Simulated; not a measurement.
The numbers below are computed, except where a source is named.
All-electron atom: Sg2+ in [Rn] 5f14 6d2 7s1 7d1 (not the ground configuration). Level of theory: Dirac Kohn-Sham, PBEsol, spin-unpolarised, spherical densities, finite nucleus; open shells are shared between the two j in proportion to 2j + 1; Fermi nuclear charge, rms radius 5.97 fm (estimated from 0.836 A^(1/3) + 0.57 fm) (a radial shooting solver on a logarithmic mesh with Libxc functionals).

Normalised radial functions P(r) = r R(r) (large component), r in bohr:

```
   r/bohr * 6d3/2, o 6d5/2 (the largest magnitude, 0.776, reaches the edge; | marks zero, & curves that meet)
 0.001279                             &
 0.002117                             &
 0.003476                             &
 0.005709                             &
 0.009374                             &
  0.01552                             |&
  0.02548                             | &
  0.04185                             |   o*
  0.06872                             |     o*
   0.1137                             | *o
   0.1868                     *o      |
   0.3067                          o* |
   0.5037                             |            &
   0.8338                         *  o|
    1.369  * o                        |
    2.248      &                      |
    3.692                     o*      |
    6.112                            &|
    10.04                             &
    16.48                             &
```

6d3/2: eigenvalue -26.093 eV, 3 radial nodes at r = 0.124, 0.323, 0.781 bohr, <r> = 1.91 bohr, 90 % of the charge inside 2.83 bohr. 6d5/2: eigenvalue -24.143 eV, 3 radial nodes at r = 0.130, 0.335, 0.815 bohr, <r> = 2.01 bohr, 90 % of the charge inside 2.99 bohr.

The run behind this needed 0.23 s (wall time) on one thread (processor not recorded).
